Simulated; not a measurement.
Isolated molecules relaxed with PBE0-D4/def2-TZVP; ΔE leaves out vibrations. CBS: MP2 limit from def2 TZ/QZ plus the TZ coupled-cluster correction, frozen cores. This one scheme is used for every species. Functionals use def2-TZVPP. HSE06 is defined as in plane-wave codes. For Ge outer-core shells are correlated without core-valence functions, which leaves a few kJ/mol of doubt a bond. Scalar relativity is left out up to krypton. One conformer a species, not always the lowest.

`C[CH2][Ge][SH]` + H₂O → `[OH][Ge][SH]` + ethane  (formal hydrolysis of a Ge–C bond)

```json
{"species": "`C[CH2][Ge][SH]`", "HSE06 energy (Eh)": "-2554.56152"}
{"species": "H₂O", "HSE06 energy (Eh)": "-76.37727"}
{"species": "`[OH][Ge][SH]`", "HSE06 energy (Eh)": "-2551.23380"}
{"species": "`CC`", "HSE06 energy (Eh)": "-79.74647"}
```

Q: Work out ΔE.

A: ΔE = (-2551.23380) + (-79.74647) − (-2554.56152) − (-76.37727) = -0.04148 Eh = -26.0 kcal/mol. CCSD(T)/CBS gives -23.9 kcal/mol.

Largest T1 diagnostic among the species: 0.015.

From PBE to PBE0 (25 % exact exchange), in def2-TZVPP and without D4, ΔE moves by +0.8 kcal/mol. Leaving LDA and LC-ωPBE aside and taking each functional with its dispersion term where it has one, the values, not all of them listed here, spread over 3.6 kcal/mol, from B97M-V to PBE0-D4. LDA lies +2.6 kcal/mol from PBE without D4.

Wall-clock times of runs on species here (3 to 10 atoms): PBE0-D4/def2-TZVPP single point (4 runs), 0.2 to 2.2 s each; B97M-V/def2-TZVPP single point (4 runs), 0.55 to 6.5 s each; PBE0-D4/def2-TZVP relaxation (4 runs), 0.8 to 20 s each; PBE0-D4/def2-TZVP vibrational analysis (4 runs), 0.8 to 73 s each. They ran on 2 to 4 threads of Intel Xeon 6975P-C (where recorded). Some hosts were shared, so the times are rough. The program was a development build.
